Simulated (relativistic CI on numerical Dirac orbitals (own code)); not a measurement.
**Radial parameters of Cf90+**

These numbers are calculated, not measured: Dirac-Coulomb-Breit CI, orbitals from a KLI potential per configuration, a model potential for QED, unscaled Slater integrals (own radial code, finite nucleus).

Slater integrals F^k, G^k are unscaled and averaged over j, outside the closed core 1s2; ζ comes from projecting the Hamiltonian with its Breit term on Σ l·s of the shell.

- 2s2 2p4: F^2(2p,2p) = 1.9355e+06, ζ(2p) = 2.9242e+07 cm⁻¹; <r>(2p) = 0.04702, <r^2>(2p) = 0.002746 (bohr units).
- 2s 2p5: G^1(2s,2p) = 2.1827e+06, ζ(2p) = 2.9222e+07 cm⁻¹; <r>(2s) = 0.05014, <r^2>(2s) = 0.003045, <r>(2p) = 0.04705, <r^2>(2p) = 0.00275 (bohr units).
- 2s2 2p3 3s: F^2(2p,2p) = 1.9436e+06, ζ(2p) = 2.9493e+07, G^1(2p,3s) = 225810 cm⁻¹; <r>(2p) = 0.04684, <r^2>(2p) = 0.002725, <r>(3s) = 0.1216, <r^2>(3s) = 0.01704 (bohr units).

Averages of the first 10 configurations, taken without configuration mixing, which lowers the lowest level and can move excited configurations by several eV; other configurations of the list can lie among them:

```csv
Configuration,Parity,States,Average energy above the lowest level (eV)
2s2 2p4,even,15,3634.8
2s 2p5,odd,12,7937.0
2p6,even,1,12330.8
2s2 2p3 3s,odd,40,20405.7
2s2 2p3 3p,even,120,21654.5
2s2 2p3 3d,odd,200,22558.7
2p5 3s,odd,12,29022.7
2p5 3p,even,36,30250.3
2p5 3d,odd,60,31156.1
2s 2p4 3s,even,60,24668.1
```

Run time: the run behind this took 1.1 s of wall time on one thread (processor not recorded).
